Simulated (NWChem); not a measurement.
System: CH7GaO; SMILES of its parts O.[CH3][GaH2]

```xyz
10

Ga     0.4031     0.1225     0.0723
H      1.2314    -0.2939    -1.2177
H      1.0659    -0.1836     1.4832
C     -0.9987     1.5056    -0.0705
H     -1.6881     1.4787     0.7873
H     -1.5860     1.3972    -0.9953
H     -0.5353     2.5060    -0.0899
O     -0.7938    -1.7238     0.0738
H     -0.5907    -2.2176     0.8784
H     -0.4938    -2.2811    -0.6555
```
Atoms are numbered in this order, from 1.

Geometry: optimised at PBE0/def2-SVP.

Question: Give the principal values of the shielding tensors (ppm) of Ga1, C4, O8 from Hartree-Fock/6-31G* (spherical d), GIAO (NWChem), with their diamagnetic and paramagnetic parts as GIAO splits them.

Answer: 
```
atom     σ11     σ22     σ33  isotropic  diamagnetic  paramagnetic
----  ------  ------  ------  ---------  -----------  ------------
Ga1   1641.8  1695.7  1828.1     1721.9       2640.3        -918.4
C4     195.4   203.6   214.8      204.6        247.0         -42.4
O8     299.4   318.2   352.7      323.4        394.1         -70.7
```
